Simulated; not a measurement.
`[SiH3][N]([SiH3])[Cu]` + HBr → `[Cu][Br]` + `[SiH3]N[SiH3]` at 400 K and 1 bar (ligand exchange at a Cu–N bond).

Isolated molecules relaxed with PBE0-D4/def2-TZVP; ΔE leaves out vibrations. CBS: MP2 limit from def2 TZ/QZ plus the TZ coupled-cluster correction, frozen cores. This one scheme is used for every species. For Br outer-core shells are correlated without core-valence functions, which leaves a few kJ/mol of doubt a bond. Scalar relativity is left out up to krypton.

```tsv
species	CCSD(T)/CBS energy (Eh)	H − E (kJ/mol)	S (J/(mol·K))
`[SiH3][N]([SiH3])[Cu]`	-2275.98935	180.7	410.9
HBr	-2573.91920	27.6	207.2
`[Cu][Br]`	-4212.85462	15.3	259.5
`[SiH3]N[SiH3]`	-637.10515	203.4	366.7
```

H − E and S are ideal-gas, rigid-rotor, harmonic terms from PBE0-D4/def2-TZVP. 1 Eh = 2625.50 kJ/mol, R = 8.31446 J/(mol·K).

Problem. By hand: ΔE, ΔH, ΔS and ΔG.

Solution. ΔE = (-4212.85462) + (-637.10515) − (-2275.98935) − (-2573.91920) = -0.05122 Eh = -134.5 kJ/mol. Δ(H − E) = 15.3 + 203.4 − 180.7 − 27.6 = 10.4, so ΔH = -124.1 kJ/mol. ΔS = 259.5 + 366.7 − 410.9 − 207.2 = 8.1 J/(mol·K). ΔG = -124.1 − 400 × (8.1)/1000 = -127.3 kJ/mol.

Problem. By hand: the equilibrium constant, and the temperature at which ΔG would vanish if ΔH and ΔS stayed fixed.

Solution. log₁₀ K = −ΔG/(RT ln 10) = 16.6. ΔH and −TΔS have one sign here, so there is no such temperature.

The number of gas molecules stays the same, so ΔS is small and ΔH decides. A doubt of 5 kJ/mol in ΔE shifts log₁₀ K by 0.7 here. Modes under 60 cm⁻¹, often nearly free rotors, make the harmonic entropy too high. These are equilibria of isolated gas molecules and say nothing of rates. Largest T1 diagnostic: 0.026 (customary marks: 0.02 for closed shells, 0.045 for open ones).

Wall times of runs on species here (2 to 10 atoms): PBE0-D4/def2-TZVP relaxation (4 runs), 2.5 to 63 s each; PBE0-D4/def2-TZVP vibrational analysis (4 runs), 3.5 s to 2.8 min each. They ran on 2 to 4 threads of AMD EPYC 7R13 or Arm Neoverse V2 (where recorded). Some hosts were shared with other jobs. The program was a development build.
